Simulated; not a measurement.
[closo-2-(CN)B5H4]2- (CH4B5N²⁻). The state is a singlet with charge -2. Geometry PBE0-D4/def2-SVPD.

| atom | x (Å) | y (Å) | z (Å) |
| --- | --- | --- | --- |
| B1 | -0.2395 | 0.4387 | 0.4348 |
| B2 | 0.1424 | -1.2699 | -0.0010 |
| B3 | 1.3384 | -0.1229 | 0.2727 |
| B4 | -1.0577 | -0.3900 | -0.7808 |
| B5 | 0.5043 | 0.0871 | -1.1709 |
| C6 | -0.7971 | 1.4558 | 1.4421 |
| N7 | -1.2227 | 2.2333 | 2.2119 |
| H8 | 0.1447 | -2.4603 | 0.2936 |
| H9 | 2.4325 | 0.0273 | 0.7840 |
| H10 | -2.1805 | -0.4878 | -1.2401 |
| H11 | 0.9351 | 0.4887 | -2.2465 |

B3LYP takes the VWN-RPA correlation. A multiply charged anion in the gas phase is held together partly by the finite basis. At LDA (SPW92)/def2-TZVPD, PBE-D4/def2-TZVPD, r2SCAN-D4/def2-TZVPD, B3LYP-D4/def2-TZVPD and others the highest occupied level of the charge -2 singlet lies above zero (up to 4.19 eV). The electron is either unbound and held by the finite basis, or the level is raised by self-interaction error. Another isomer (singlet) lies 0.14 eV lower at PBE0-D4/def2-TZVPD; other spin states weren't run for this one.

Estimate the orbital energies around the gap (eV) with LDA (SPW92)/def2-TZVPD, PBE-D4/def2-TZVPD, r2SCAN-D4/def2-TZVPD, B3LYP-D4/def2-TZVPD, PBE0-D4/def2-TZVPD.


```tsv
orbital	LDA (SPW92)/def2-TZVPD	PBE-D4/def2-TZVPD	r2SCAN-D4/def2-TZVPD	B3LYP-D4/def2-TZVPD	PBE0-D4/def2-TZVPD
HOMO−13	-7.84	-7.78	-8.65	-9.44	-10.00
HOMO−12	-4.32	-4.27	-4.92	-5.84	-6.24
HOMO−11	-2.33	-2.27	-2.83	-3.63	-4.00
HOMO−10	-1.58	-1.52	-2.01	-2.78	-3.12
HOMO−9	-1.04	-0.94	-1.36	-2.15	-2.44
HOMO−8	-0.50	-0.45	-0.88	-1.81	-2.11
HOMO−7	-0.20	-0.11	-0.51	-1.43	-1.68
HOMO−6	-0.09	0.12	-0.13	-0.98	-1.26
HOMO−5	0.02	0.23	-0.04	-0.92	-1.21
HOMO−4	1.37	1.49	1.25	0.44	0.26
HOMO−3	2.20	2.37	2.20	1.55	1.31
HOMO−2	2.49	2.65	2.51	1.87	1.65
HOMO−1	3.91	4.13	4.05	3.48	3.29
HOMO	3.98	4.19	4.11	3.53	3.34
LUMO	5.87	5.85	6.27	6.05	6.20
LUMO+1	6.12	6.10	6.54	6.29	6.45
LUMO+2	6.18	6.15	6.60	6.33	6.49
LUMO+3	6.32	6.28	6.73	6.46	6.62
LUMO+4	6.59	6.54	6.98	6.71	6.86
LUMO+5	7.22	7.44	7.68	8.00	8.21
```

Time and hardware: 5 timed runs behind this (inputs of 11 atoms) needed 1.9 to 6 s of wall time each (median 4.3 s), on 4 threads of Arm Neoverse V2. Of these: PBE-D4/def2-TZVPD single point, 3.8 s; B3LYP-D4/def2-TZVPD single point, 4.3 s; PBE0-D4/def2-TZVPD single point, 4.9 s; r2SCAN-D4/def2-TZVPD single point, 6 s. Launch command: `dft run in.yaml --threads 4 --pin off --events-out ev --progress --plain --max-ram 4787MiB`. The times give a sense of scale, and aren't a controlled comparison. The hosts were shared, so the times are rough. The program was a development build.
